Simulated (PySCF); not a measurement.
PySCF input file for C₂H₅O, SMILES CC=[OH+], charge +1, PBE0/def2-TZVPD. Geometry: B3LYP-D3(BJ)/def2-TZVP. The isomer is the one that the SMILES or the coordinates give; other isomers of the formula were not compared.

```python
import numpy as np
from pyscf import gto, scf, dft, lo
from pyscf.data import radii
from pyscf.prop.polarizability import rks as pol

mol = gto.M(
    atom='''
    C    -0.18215207   -1.19332963   -0.00000000
    C     0.44994467    0.11034167    0.00000000
    O    -0.14298285    1.22285857   -0.00000000
    H     0.19743911   -1.75238717    0.86780805
    H     0.19743913   -1.75238717   -0.86780805
    H    -1.27057352   -1.16610318   -0.00000000
    H     1.53544861    0.21179378    0.00000000
    H    -1.12264612    1.17414292   -0.00000000
    ''',
    basis='def2-TZVPD',
    charge=1,
    spin=0,
    symmetry=True,
    max_memory=1600,
    verbose=4,
)
mf = dft.RKS(mol, xc='pbe0').density_fit(auxbasis='def2-universal-jkfit')
mf.grids.level = 3
mf.conv_tol = 1e-10
mf.max_cycle = 100
mf.kernel()
mf.analyze()

# [left out here: the lines that compute and print the populations, bond orders and multipoles]
```

Output:

```
PySCF version 2.14.0

[INPUT] verbose = 4
[INPUT] num. atoms = 8
[INPUT] num. electrons = 24
[INPUT] charge = 1
[INPUT] spin (= nelec alpha-beta = 2S) = 0
[INPUT] symmetry True subgroup None
[INPUT] Mole.unit = angstrom
[INPUT] Symbol           X                Y                Z      unit          X                Y                Z       unit  Magmom
[INPUT]  1 C     -0.182152070000  -1.193329630000   0.000000000000 AA   -0.344217525323  -2.255066177029   0.000000000000 Bohr   0.0
[INPUT]  2 C      0.449944670000   0.110341670000   0.000000000000 AA    0.850272197508   0.208515536427   0.000000000000 Bohr   0.0
[INPUT]  3 O     -0.142982850000   1.222858570000   0.000000000000 AA   -0.270198427010   2.310867786377   0.000000000000 Bohr   0.0
[INPUT]  4 H      0.197439110000  -1.752387170000   0.867808050000 AA    0.373105844178  -3.311531815502   1.639919543193 Bohr   0.0
[INPUT]  5 H      0.197439130000  -1.752387170000  -0.867808050000 AA    0.373105881972  -3.311531815502  -1.639919543193 Bohr   0.0
[INPUT]  6 H     -1.270573520000  -1.166103180000   0.000000000000 AA   -2.401035973925  -2.203615643184   0.000000000000 Bohr   0.0
[INPUT]  7 H      1.535448610000   0.211793780000   0.000000000000 AA    2.901577351244   0.400232239086   0.000000000000 Bohr   0.0
[INPUT]  8 H     -1.122646120000   1.174142920000   0.000000000000 AA   -2.121493701606   2.218808549897   0.000000000000 Bohr   0.0

nuclear repulsion = 77.3143793190898
point group symmetry = Cs
symmetry origin: [ 7.55890444e-10 -1.51178083e-09  0.00000000e+00]
symmetry axis x: [ 1.00000000e+00  1.94886995e-09 -3.22520884e-09]
symmetry axis y: [ 1.94886995e-09 -1.00000000e+00 -2.18812758e-17]
symmetry axis z: [3.22520884e-09 1.25183988e-16 1.00000000e+00]
num. orbitals of irrep A' = 107
num. orbitals of irrep A" = 52
number of shells = 65
number of NR pGTOs = 214
number of NR cGTOs = 159
basis = def2-TZVPD
ecp = {}


[settings echo left out]
init E= -154.606609245181
[...]
MO #91 (A" #30), energy= 1.60301876416507 occ= 0
MO #92 (A' #62), energy= 1.60612461116843 occ= 0
MO #93 (A' #63), energy= 1.62606412365013 occ= 0
MO #94 (A' #64), energy= 1.63691769287499 occ= 0
MO #95 (A' #65), energy= 1.7210834285721 occ= 0
MO #96 (A" #31), energy= 1.72490855207084 occ= 0
MO #97 (A" #32), energy= 1.81711491694018 occ= 0
MO #98 (A' #66), energy= 1.83970326150292 occ= 0
MO #99 (A' #67), energy= 1.86658792646715 occ= 0
MO #100 (A' #68), energy= 1.96353975139857 occ= 0
MO #101 (A" #33), energy= 2.00309722599011 occ= 0
MO #102 (A' #69), energy= 2.05435143985487 occ= 0
MO #103 (A' #70), energy= 2.06999359671174 occ= 0
MO #104 (A' #71), energy= 2.16216280899493 occ= 0
MO #105 (A" #34), energy= 2.19130177846911 occ= 0
MO #106 (A" #35), energy= 2.20412052624771 occ= 0
MO #107 (A' #72), energy= 2.22472533417855 occ= 0
MO #108 (A' #73), energy= 2.32703818342895 occ= 0
MO #109 (A' #74), energy= 2.34685399248176 occ= 0
MO #110 (A" #36), energy= 2.4381684449121 occ= 0
MO #111 (A' #75), energy= 2.45715379616702 occ= 0
MO #112 (A' #76), energy= 2.50283958097758 occ= 0
MO #113 (A' #77), energy= 2.53609176659817 occ= 0
MO #114 (A" #37), energy= 2.55035374013644 occ= 0
MO #115 (A' #78), energy= 2.64332342387966 occ= 0
MO #116 (A' #79), energy= 2.68079924078343 occ= 0
MO #117 (A" #38), energy= 2.70426996159904 occ= 0
MO #118 (A' #80), energy= 2.79062745011207 occ= 0
MO #119 (A" #39), energy= 2.83598794415946 occ= 0
MO #120 (A' #81), energy= 2.90130155713481 occ= 0
MO #121 (A" #40), energy= 2.90530331992856 occ= 0
MO #122 (A' #82), energy= 2.91153615340121 occ= 0
MO #123 (A' #83), energy= 2.9402279487886 occ= 0
MO #124 (A" #41), energy= 2.95212232725995 occ= 0
MO #125 (A' #84), energy= 3.03320846336979 occ= 0
MO #126 (A" #42), energy= 3.04731937872583 occ= 0
MO #127 (A' #85), energy= 3.10016892105517 occ= 0
MO #128 (A' #86), energy= 3.18166101599515 occ= 0
MO #129 (A" #43), energy= 3.21040243624213 occ= 0
MO #130 (A' #87), energy= 3.25900612361894 occ= 0
MO #131 (A" #44), energy= 3.34983253479348 occ= 0
MO #132 (A' #88), energy= 3.39749839310376 occ= 0
MO #133 (A' #89), energy= 3.5867405624125 occ= 0
MO #134 (A" #45), energy= 3.59851462049679 occ= 0
MO #135 (A' #90), energy= 3.74651146798597 occ= 0
MO #136 (A" #46), energy= 3.77395423526606 occ= 0
MO #137 (A' #91), energy= 3.88186698576721 occ= 0
MO #138 (A' #92), energy= 3.91766339200468 occ= 0
MO #139 (A' #93), energy= 4.2052424338764 occ= 0
MO #140 (A" #47), energy= 4.26458149094522 occ= 0
MO #141 (A' #94), energy= 4.26960184566466 occ= 0
MO #142 (A' #95), energy= 4.35071925159793 occ= 0
MO #143 (A' #96), energy= 4.45674488486102 occ= 0
MO #144 (A' #97), energy= 4.6025646833101 occ= 0
MO #145 (A" #48), energy= 4.9820672052734 occ= 0
MO #146 (A' #98), energy= 5.13835749469829 occ= 0
MO #147 (A" #49), energy= 5.26651400336078 occ= 0
MO #148 (A" #50), energy= 5.72617993001992 occ= 0
MO #149 (A' #99), energy= 5.74508195549124 occ= 0
MO #150 (A' #100), energy= 6.07215735942307 occ= 0
MO #151 (A' #101), energy= 6.13129504239777 occ= 0
MO #152 (A" #51), energy= 6.21254003837777 occ= 0
MO #153 (A" #52), energy= 6.49353235258255 occ= 0
MO #154 (A' #102), energy= 6.51987117077705 occ= 0
MO #155 (A' #103), energy= 6.84764972641589 occ= 0
MO #156 (A' #104), energy= 6.96939085501881 occ= 0
MO #157 (A' #105), energy= 22.2987821334107 occ= 0
MO #158 (A' #106), energy= 22.7098917071248 occ= 0
MO #159 (A' #107), energy= 43.9094561168217 occ= 0
 ** Mulliken pop on meta-lowdin orthogonal AOs  **
 ** Mulliken pop  **
pop of  0 C 1s            1.99990
pop of  0 C 2s            1.02990
pop of  0 C 3s            0.00268
pop of  0 C 4s            0.00163
pop of  0 C 5s            0.00041
pop of  0 C 6s            0.00032
pop of  0 C 2px           1.14615
pop of  0 C 2py           1.03054
pop of  0 C 2pz           1.14966
pop of  0 C 3px           0.00300
pop of  0 C 3py           0.00360
pop of  0 C 3pz           0.00197
pop of  0 C 4px           0.00063
pop of  0 C 4py           0.00068
pop of  0 C 4pz           0.00062
pop of  0 C 3dxy          0.00159
pop of  0 C 3dyz          0.00014
pop of  0 C 3dz^2         0.00161
pop of  0 C 3dxz          0.00172
pop of  0 C 3dx2-y2       0.00146
pop of  0 C 4dxy          0.00054
pop of  0 C 4dyz          0.00045
pop of  0 C 4dz^2         0.00020
pop of  0 C 4dxz          0.00013
pop of  0 C 4dx2-y2       0.00096
pop of  0 C 5dxy          0.00065
pop of  0 C 5dyz          0.00012
pop of  0 C 5dz^2         0.00024
pop of  0 C 5dxz          0.00024
pop of  0 C 5dx2-y2       0.00056
pop of  0 C 4f-3          0.00005
pop of  0 C 4f-2          0.00004
pop of  0 C 4f-1          0.00093
pop of  0 C 4f+0          0.00002
pop of  0 C 4f+1          0.00052
pop of  0 C 4f+2          0.00002
pop of  0 C 4f+3          0.00089
pop of  1 C 1s            1.99991
pop of  1 C 2s            1.00814
pop of  1 C 3s            0.00515
pop of  1 C 4s            0.00141
pop of  1 C 5s            0.00073
pop of  1 C 6s            0.00038
pop of  1 C 2px           1.10924
pop of  1 C 2py           0.89687
pop of  1 C 2pz           0.54369
pop of  1 C 3px           0.00555
pop of  1 C 3py           0.00764
pop of  1 C 3pz           0.00284
pop of  1 C 4px           0.00129
pop of  1 C 4py           0.00183
pop of  1 C 4pz           0.00030
pop of  1 C 3dxy          0.00305
pop of  1 C 3dyz          0.00246
pop of  1 C 3dz^2         0.00205
pop of  1 C 3dxz          0.00114
pop of  1 C 3dx2-y2       0.00275
pop of  1 C 4dxy          0.00085
pop of  1 C 4dyz          0.00054
pop of  1 C 4dz^2         0.00016
pop of  1 C 4dxz          0.00015
pop of  1 C 4dx2-y2       0.00122
pop of  1 C 5dxy          0.00123
pop of  1 C 5dyz          0.00058
pop of  1 C 5dz^2         0.00047
pop of  1 C 5dxz          0.00014
pop of  1 C 5dx2-y2       0.00051
pop of  1 C 4f-3          0.00018
pop of  1 C 4f-2          0.00006
pop of  1 C 4f-1          0.00045
pop of  1 C 4f+0          0.00034
pop of  1 C 4f+1          0.00069
pop of  1 C 4f+2          0.00004
pop of  1 C 4f+3          0.00124
pop of  2 O 1s            1.99995
pop of  2 O 2s            1.56986
pop of  2 O 3s            0.00341
pop of  2 O 4s            0.00090
pop of  2 O 5s            0.00079
pop of  2 O 6s            0.00048
pop of  2 O 2px           1.43996
pop of  2 O 2py           1.59553
pop of  2 O 2pz           1.57424
pop of  2 O 3px           0.00778
pop of  2 O 3py           0.00359
pop of  2 O 3pz           0.00158
pop of  2 O 4px           0.00091
pop of  2 O 4py           0.00049
pop of  2 O 4pz           0.00061
pop of  2 O 5px           0.00042
pop of  2 O 5py           0.00058
pop of  2 O 5pz           0.00004
pop of  2 O 3dxy          0.00431
pop of  2 O 3dyz          0.00367
pop of  2 O 3dz^2         0.00419
pop of  2 O 3dxz          0.00015
pop of  2 O 3dx2-y2       0.00490
pop of  2 O 4dxy          0.00062
pop of  2 O 4dyz          0.00020
pop of  2 O 4dz^2         0.00079
pop of  2 O 4dxz          0.00021
pop of  2 O 4dx2-y2       0.00055
pop of  2 O 5dxy          0.00011
pop of  2 O 5dyz          0.00013
pop of  2 O 5dz^2         0.00024
pop of  2 O 5dxz          0.00020
pop of  2 O 5dx2-y2       0.00042
pop of  2 O 4f-3          0.00004
pop of  2 O 4f-2          0.00008
pop of  2 O 4f-1          0.00020
pop of  2 O 4f+0          0.00016
pop of  2 O 4f+1          0.00029
pop of  2 O 4f+2          0.00000
pop of  2 O 4f+3          0.00073
pop of  3 H 1s            0.77217
pop of  3 H 2s            0.00511
pop of  3 H 3s            0.00301
pop of  3 H 2px           0.00030
pop of  3 H 2py           0.00104
pop of  3 H 2pz           0.00082
pop of  3 H 3px           0.00101
pop of  3 H 3py           0.00080
pop of  3 H 3pz           0.00045
pop of  4 H 1s            0.77217
pop of  4 H 2s            0.00511
pop of  4 H 3s            0.00301
pop of  4 H 2px           0.00030
pop of  4 H 2py           0.00104
pop of  4 H 2pz           0.00082
pop of  4 H 3px           0.00101
pop of  4 H 3py           0.00080
pop of  4 H 3pz           0.00045
pop of  5 H 1s            0.81827
pop of  5 H 2s            0.00469
pop of  5 H 3s            0.00284
pop of  5 H 2px           0.00139
pop of  5 H 2py           0.00057
pop of  5 H 2pz           0.00020
pop of  5 H 3px           0.00019
pop of  5 H 3py           0.00106
pop of  5 H 3pz           0.00080
pop of  6 H 1s            0.77988
pop of  6 H 2s            0.00849
pop of  6 H 3s            0.00440
pop of  6 H 2px           0.00173
pop of  6 H 2py           0.00128
pop of  6 H 2pz           0.00021
pop of  6 H 3px           0.00053
pop of  6 H 3py           0.00144
pop of  6 H 3pz           0.00076
pop of  7 H 1s            0.56704
pop of  7 H 2s            0.00767
pop of  7 H 3s            0.00680
pop of  7 H 2px           0.00189
pop of  7 H 2py           0.00150
pop of  7 H 2pz           0.00037
pop of  7 H 3px           0.00066
pop of  7 H 3py           0.00149
pop of  7 H 3pz           0.00101
 [note: PySCF takes these on meta-Lowdin orbitals]
 ** Mulliken atomic charges  **
charge of    0C =     -0.38481
charge of    1C =      0.39473
charge of    2O =     -0.22333
charge of    3H =      0.21529
charge of    4H =      0.21529
charge of    5H =      0.17000
charge of    6H =      0.20127
charge of    7H =      0.41157

WARN: System has nonzero charge 1; the dipole moment is origin-dependent.
Location of origin: [0. 0. 0.]

Dipole moment(X, Y, Z, Debye): -0.47880, -0.99235, -0.00000
Mulliken charges [-0.6115  0.2943 -0.2001  0.2505  0.2505  0.3019  0.3259  0.3885] spin [0. 0. 0. 0. 0. 0. 0. 0.]
lowdin charges [ 0.0216 -0.0393  0.2501  0.1414  0.1414  0.1166  0.1761  0.1921] spin [0. 0. 0. 0. 0. 0. 0. 0.]
meta_lowdin charges [-0.3848  0.3947 -0.2233  0.2153  0.2153  0.17    0.2013  0.4116] spin [0. 0. 0. 0. 0. 0. 0. 0.]
IAO charges [-0.4873  0.3658 -0.2572  0.2491  0.2491  0.2039  0.2416  0.435 ] spin [0. 0. 0. 0. 0. 0. 0. 0.]
bond order C1-C2: Mayer 1.080, Wiberg (Lowdin) 1.438
bond order C1-O3: Mayer 0.030, Wiberg (Lowdin) 0.351
bond order C2-O3: Mayer 1.488, Wiberg (Lowdin) 2.353
bond order C1-H4: Mayer 0.910, Wiberg (Lowdin) 0.797
bond order C2-H4: Mayer 0.065, Wiberg (Lowdin) 0.200
bond order C1-H5: Mayer 0.910, Wiberg (Lowdin) 0.797
bond order C2-H5: Mayer 0.065, Wiberg (Lowdin) 0.200
bond order H4-H5: Mayer 0.057, Wiberg (Lowdin) 0.102
bond order C1-H6: Mayer 0.841, Wiberg (Lowdin) 0.833
bond order C2-H6: Mayer 0.006, Wiberg (Lowdin) 0.176
bond order C1-H7: Mayer 0.006, Wiberg (Lowdin) 0.144
bond order C2-H7: Mayer 0.828, Wiberg (Lowdin) 0.762
bond order O3-H7: Mayer -0.000, Wiberg (Lowdin) 0.199
bond order C2-H8: Mayer 0.028, Wiberg (Lowdin) 0.196
bond order O3-H8: Mayer 0.798, Wiberg (Lowdin) 0.972
dipole / D [-0.4788 -0.9923 -0.    ] traceless quadrupole (Buckingham) / D A [[ 2.8737 -3.0361 -0.    ]
 [-3.0361  1.8788  0.    ]
 [-0.      0.     -4.7526]]
ESP charges [-0.6123  0.4657 -0.2887  0.2695  0.2695  0.2424  0.1811  0.4728]
Isotropic polarizability 25.9828436068
Polarizability anisotropy 10.8104672513
```

The calculation finished and met its thresholds. Polarizabilities are in bohr³. The printed anisotropy uses only the diagonal elements of the tensor in this frame; it leaves out the xy element (−1.17 bohr³), so it is slightly below the rotation-invariant value.
